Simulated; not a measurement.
The numbers below are computed, except where a source is named.
Species: He. Configuration: [He] (the NIST ground configuration). Code: a radial shooting solver on a logarithmic mesh with Libxc functionals. Model: non-relativistic Kohn-Sham, LDA (Slater exchange, Perdew-Zunger correlation), spin-polarised, spherical densities, point nucleus.

Radial electron density D(r) = 4 pi r^2 rho(r):

```
   r/bohr * D(r) (the largest magnitude, 1.68, reaches the edge; | marks zero)
  0.02719 |*
  0.03191 |*
  0.03744 | *
  0.04394 | *
  0.05156 |  *
  0.06051 |   *
  0.07101 |     *
  0.08333 |      *
  0.09779 |        *
   0.1148 |           *
   0.1347 |              *
    0.158 |                  *
   0.1855 |                       *
   0.2176 |                            *
   0.2554 |                                  *
   0.2997 |                                        *
   0.3545 |                                             *
    0.416 |                                                  *
   0.4882 |                                                     *
   0.5729 |                                                      *
   0.6724 |                                                     *
    0.789 |                                                 *
   0.9259 |                                           *
    1.087 |                                   *
    1.275 |                           *
    1.496 |                   *
    1.756 |            *
    2.061 |      *
    2.418 |   *
    2.838 | *
     3.33 |*
    3.908 *
```

D(r) has 1 maximum, at r = 0.568 bohr.

Time and hardware: the run behind this took 0.04 s of wall time on one thread of Arm Neoverse V2. The host was shared with other jobs, which can slow a run.
